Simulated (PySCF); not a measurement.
# From PBE0 to CCSD(T): MAt along the halogens

PBE0 and CCSD(T) in PySCF with def2-SVP on every atom (core potentials on At), for the lowest determinant that a PBE0 search found; no spin–orbit coupling.

```tsv
molecule	state (unpaired electrons)	PBE0 Re (Å)	PBE0 ωe (cm⁻¹)	PBE0 De (eV)	CCSD(T) Re (Å)	CCSD(T) ωe (cm⁻¹)	CCSD(T) De (eV)
AtF	singlet (closed shell)	2.037	590	2.53	?	?	?
AtCl	singlet (closed shell)	2.459	356	2.14	2.498	329	1.69
AtBr	singlet (closed shell)	2.593	241	1.98	2.639	223	1.59
At2	singlet (closed shell)	2.874	158	1.70	2.934	145	1.36
```

(1) Estimate the CCSD(T) values of AtF by adding the mean shift from PBE0 to CCSD(T) of the other rows, and compare with the calculation.

(2) What are the mean differences of PBE0 from CCSD(T) over the whole series?

In a basis of this size CCSD(T) is itself not converged; it tends to give bonds that are too long and too weak.

Correlated steps freeze the inner cores (5 to 13 orbitals); shallow outer-core shells are correlated. Correlated levels converge slowly with the basis: in double zeta they bind strong bonds too weakly, by up to about 1 eV, and carry superposition errors of some tenths. These are scalar-relativistic numbers at best; spin–orbit coupling would shift them, the dissociation energy most. Where the molecule has an RHF reference, its open-shell atoms are computed with UHF.

## Answers

(1) The mean shifts are +4.8 pm, -19 cm⁻¹ and -0.39 eV, which give 2.085 Å, 571 cm⁻¹ and 2.14 eV. CCSD(T)/def2-SVP gives Re = 2.058 Å, ωe = 557 cm⁻¹, De = 2.18 eV.

(2) Re -4.1 pm, ωe +23 cm⁻¹, De +0.38 eV.
